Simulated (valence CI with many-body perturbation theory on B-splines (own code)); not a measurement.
Values are calculated unless marked as measured or tabulated.
**Cm55+: what the settings do**

Method: configuration interaction combined with many-body perturbation theory (CI+MBPT): five valence electrons over a frozen Dirac-Fock core [Kr], radial functions for each j: 6 s, 6 p, 5 d, 5 f, 1 g, with the one-electron correlation potential Σ1 (screened to all orders), the two-electron term Σ2, the three-electron term Σ3, Breit, model QED; selected single and double excitations, second order for the rest, scaled by the run's own slope (own B-spline code, finite nucleus).

The last digits are not significant, and no measured levels were compared; by estimate large intervals hold to a few tenths of a per cent, small ones and those within an open d or f shell to about a per cent. Only levels of the ground parity were solved; by the run's estimate the other parity begins above the list, which can be wrong where configurations are misplaced.

The reference run has the lowest level (4d3/2^4 4d5/2) J=5/2 and an ionisation energy of 3361.56 eV. Its largest variational space holds 9998 state functions.

Levels are named by their leading jj configuration (3d3/2^4 stands for four electrons in 3d with j = 3/2), which in mixed levels can hold well under half, so a name can repeat and another be missing. Letters in brackets count levels of one name in rising energy.

Changed runs:
A. three-electron term on → off
B. core polarisation of operators on → off
C. logarithmic knot step 0.27 → 0.2
D. Davidson iteration limit 60 → 3 (bad on purpose)

Excitation energies of the reference run in cm⁻¹, and shifts in cm⁻¹:

| Level | Reference | A | B | C | D |
| --- | --- | --- | --- | --- | --- |
| (4d3/2^3 4d5/2^2) J=5/2 [a] | 514375 | -978 | 0 | +0.9 | 0 |
| (4d3/2^3 4d5/2^2) J=7/2 [a] | 565941 | +109 | 0 | +1.0 | 0 |
| (4d3/2^3 4d5/2^2) J=3/2 [a] | 574112 | +404 | 0 | +1.0 | 0 |
| (4d3/2^3 4d5/2^2) J=11/2 | 576675 | +225 | 0 | +1.0 | 0 |
| (4d3/2^3 4d5/2^2) J=9/2 | 599494 | +494 | 0 | +1.1 | 0 |
| (4d3/2^3 4d5/2^2) J=5/2 [b] | 616956 | +710 | 0 | +1.2 | 0 |
| (4d3/2^3 4d5/2^2) J=7/2 [b] | 634755 | +1510 | 0 | +1.2 | 0 |
| (4d3/2^3 4d5/2^2) J=1/2 | 637355 | +1074 | 0 | +1.2 | 0 |
| (4d3/2^3 4d5/2^2) J=3/2 [b] | 719631 | +2248 | 0 | +1.1 | 0 |
| (4d3/2^2 4d5/2^3) J=5/2 [a] | 1073940 | -542 | 0 | +1.9 | 0 |
| (4d3/2^2 4d5/2^3) J=7/2 [a] | 1116200 | +161 | 0 | +2.0 | 0 |
| (4d3/2^2 4d5/2^3) J=11/2 | 1122330 | +117 | 0 | +2.0 | 0 |
| Ionisation energy (eV) | 3361.56 | +0.041 | 0 | +0.0021 | 0 |

No effect on these energies: B.

Run D: The Davidson iterations stopped at their limit.

Cost: 5 timed runs behind this (1 unconverged or failed) lasted 54 to 66 s of wall time each (median 58 s), on one thread of Arm Neoverse V1. The hosts were shared with other jobs.
